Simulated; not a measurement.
Species: S9+. Configuration: 1s1 2s2 2p3 3d1 (not the ground configuration).

Calculated with a radial shooting solver on a logarithmic mesh with Libxc functionals: non-relativistic Kohn-Sham, XLYP, spin-polarised, spherical densities, point nucleus; open shells are filled with parallel spins first.

Energy parts (hartree):
part                      energy
total                 -255.00826
kinetic                254.87456
electron-nucleus      -553.16509
Hartree                 58.05619
exchange-correlation   -14.77392

Orbitals (lengths in bohr, moments of r in powers of bohr; r(max) is where P^2 peaks; r(90%) holds 90 % of the orbital's charge):
| orbital | occ. | eigenvalue (hartree) | r(90%) | <r^2> | r(max) | <r> |
|---|---|---|---|---|---|---|
| 1s up | 1 | -107.3660 | 0.169 | 0.01205 | 0.06270 | 0.09488 |
| 1s down | 0 | -103.7918 | 0.171 | 0.01229 | 0.06305 | 0.09572 |
| 2s up | 1 | -18.60152 | 0.648 | 0.2081 | 0.3548 | 0.4208 |
| 2s down | 1 | -17.85070 | 0.662 | 0.2164 | 0.3604 | 0.4290 |
| 2p up | 3 | -17.27528 | 0.592 | 0.1615 | 0.2816 | 0.3638 |
| 2p down | 0 | -16.33411 | 0.612 | 0.1724 | 0.2908 | 0.3759 |
| 3s up | 0 | -6.68477 | 1.56 | 1.312 | 1.005 | 1.075 |
| 3s down | 0 | -6.46940 | 1.58 | 1.353 | 1.019 | 1.091 |
| 3p up | 0 | -6.24180 | 1.55 | 1.268 | 0.9716 | 1.050 |
| 3p down | 0 | -5.99491 | 1.59 | 1.328 | 0.9953 | 1.075 |
| 3d up | 1 | -5.53610 | 1.47 | 1.064 | 0.8079 | 0.9586 |
| 3d down | 0 | -5.33627 | 1.50 | 1.114 | 0.8353 | 0.9818 |
| 4d up | 0 | -2.95087 | 2.92 | 4.644 | 2.018 | 2.012 |
| 4f up | 0 | -2.80201 | 2.62 | 3.650 | 1.605 | 1.809 |

The highest occupied level is 3d up at -150.64 eV. The configuration is held as typed, so some empty levels lie below it. Spin moment in Bohr magnetons: 5. Virial ratio -V/T = 2.00052. The electron density at the nucleus is 1535 e/bohr^3. Summed over all electrons, <r^2> = 1.985 bohr^2, which gives a Langevin (diamagnetic) susceptibility term of -1.57 x 10^-6 cm^3/mol. The density falls to 0.001 e/bohr^3 at r = 2.01 bohr.

Cost: the calculation behind this took 0.1 s (wall time) on one thread (processor not recorded).
